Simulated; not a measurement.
Program: an electronic-structure code. Geometries: PBE0-D4/def2-TZVP. ΔE: electronic, gas phase. CCSD(T)/CBS is the MP2 limit (def2-TZVPP, def2-QZVPP) plus CCSD(T) − MP2 in def2-TZVPP, frozen cores. DFT in def2-TZVPP. Elements past krypton have def2 core potentials. For Sn outer-core shells are correlated without core-valence functions, which leaves a few kJ/mol of doubt a bond. Each species was taken in one conformer, which may not be the lowest.

Reaction (redistribution): `C[NH][SnH]([Cl])[O]C` + `CN(C)[Si]F` → `C[NH][SnH]([F])[O]C` + `CN(C)[Si]Cl`

`C[NH][SnH]([Cl])[O]C`:

Cartesian coordinates in Å:
```
C 0.169 1.211 -2.033
N 0.503 0.157 -1.090
Sn 0.757 0.520 0.864
Cl -0.896 2.086 1.348
O 0.350 -1.151 1.776
C -0.871 -1.815 1.531
H 1.022 1.828 -2.345
H -0.279 0.777 -2.932
H -0.577 1.875 -1.592
H 1.181 -0.491 -1.466
H 2.240 1.035 1.513
H -1.716 -1.290 1.991
H -0.805 -2.812 1.975
H -1.078 -1.928 0.460
```

`CN(C)[Si]F`:

Z-matrix (Å, degrees):
```
C
N 1 1.446
H 1 1.096 2 111.2
H 1 1.094 2 110.1 3 -119.8
H 1 1.096 2 111.2 3 120.4
C 2 1.445 1 113.8 3 -60.2
Si 2 1.710 1 118.4 3 119.8
H 6 1.089 2 110.2 1 -179.9
H 6 1.097 2 110.8 1 -59.6
H 6 1.097 2 110.8 1 59.8
F 7 1.626 2 100.1 1 -180.0
```

`C[NH][SnH]([F])[O]C`:

```xyz
14

C    -0.478    2.280   -0.198
N    -0.605    0.962    0.405
Sn   -0.811   -0.670   -0.729
F     0.274   -0.194   -2.242
O     0.044   -2.143    0.207
C     1.314   -1.984    0.802
H    -1.432    2.742   -0.482
H     0.031    2.958    0.495
H     0.140    2.213   -1.095
H    -1.171    0.972    1.241
H    -2.286   -1.269   -1.318
H     2.116   -2.084    0.062
H     1.438   -2.771    1.551
H     1.427   -1.014    1.302
```

`CN(C)[Si]Cl`:

Cartesian coordinates in Å:
```
C -0.531 0.115 -1.316
N 0.266 0.211 -0.106
C -0.297 -0.539 0.992
Si 1.678 1.168 -0.220
Cl 2.466 0.995 1.730
H -1.543 0.502 -1.150
H -0.069 0.695 -2.120
H -0.614 -0.926 -1.648
H 0.322 -0.438 1.881
H -1.307 -0.181 1.223
H -0.372 -1.602 0.733
```

| level | ΔE (kJ/mol) |
| --- | --- |
| r2SCAN-D4 | 67.5 |
| r2SCAN | 67.3 |
| SCS-MP2/def2-TZVPP | 72.8 |
| CCSD/def2-TZVPP | 75.3 |
| CCSD(T)/def2-TZVPP | 72.4 |
| SCS-MP2/def2-QZVPP | 72.0 |
| HF/CBS(def2) | 83.5 |
| CCSD/CBS(def2) | 73.9 |

What does CCSD(T)/CBS give? (Best estimate.)

Computed: +71.0 kJ/mol. The listed levels differ from it by -3.5, -3.7, 1.8, 4.3, 1.4, 1.0, 12.5, 2.9 kJ/mol.

Largest T1 diagnostic among the species: 0.013.

In def2-TZVPP, CCSD(T) changes the Hartree–Fock value by −11.0 kJ/mol (the triples alone add −2.9 kJ/mol) and MP2 changes it by −11.1 kJ/mol. From PBE to PBE0 (25 % exact exchange), in def2-TZVPP and without D4, ΔE moves by +6.6 kJ/mol.

CCSD(T)/CBS has its own doubt, a few kJ/mol and more with outer-core shells, so smaller differences from it don't rank the levels.

Wall times of runs on species here (11 to 14 atoms): PBE0-D4/def2-TZVPP single point (4 runs), 1.4 to 10 s each on 2 to 4 threads, plus one NVIDIA H100 GPU for 2 of the runs; r2SCAN-D4/def2-TZVPP single point (4 runs), 1.9 to 9 s each on 2 to 4 threads, plus one NVIDIA H100 GPU for 2 of the runs; MP2/def2-QZVPP single point (4 runs), 4.8 to 31 s each on 2 to 4 threads, plus one NVIDIA H100 GPU for 2 of the runs; PBE0-D4/def2-TZVP relaxation (4 runs), 11 to 40 s each on 2 to 4 threads, plus one NVIDIA H100 GPU for 2 of the runs; CCSD(T)/def2-TZVPP single point (4 runs), 7.5 s to 3.2 min each on 2 to 4 threads, plus one NVIDIA H100 GPU for 2 of the runs; PBE0-D4/def2-TZVP vibrational analysis (2 runs), 71 s to 3.1 min each on 4 threads. They ran on various AMD EPYC and Arm Neoverse processors. The hosts and some GPUs were shared, and the program was a development build.
